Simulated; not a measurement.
The numbers below are computed, except where a source is named.
Coulomb parameter of the 5f shell of the berkelium ion Bk2+ in the model configuration [Rn] 5f7.5 7s1.5, as a second difference U = [E(n + 0.5) + E(n - 0.5) - 2 E(n)] / (0.5)^2 with all orbitals relaxed. "Bare": the charge of the atom changes with n. "Screened": the 7s shell takes up the change at fixed total charge, which measures U(5f,5f) + U(7s,7s) - 2 U(5f,7s). Level of theory: scalar-relativistic Kohn-Sham, r2SCAN, spin-unpolarised, spherical densities, finite nucleus; meta-GGA in the generalised Kohn-Sham scheme; Fermi nuclear charge, rms radius 5.82 fm (estimated from 0.836 A^(1/3) + 0.57 fm) (a radial shooting solver on a logarithmic mesh with Libxc functionals).

| case | configuration | E - E(n) (eV) |
|---|---|---|
| start | [Rn] 5f7.5 7s1.5 | 0.000 |
| bare +0.5 | [Rn] 5f8 7s1.5 | -11.405 |
| bare -0.5 | [Rn] 5f7 7s1.5 | 15.028 |
| screened +0.5 | [Rn] 5f8 7s1 | -3.851 |
| screened -0.5 | [Rn] 5f7 7s2 | 4.916 |

U(bare) = 14.493 eV, U(screened by 7s) = 4.257 eV, against the Slater integral F0(5f,5f) = 21.682 eV with frozen orbitals.

Run times: 5 timed runs behind this needed 0.16 to 0.18 s of wall time each (median 0.17 s), on one thread (processor not recorded).
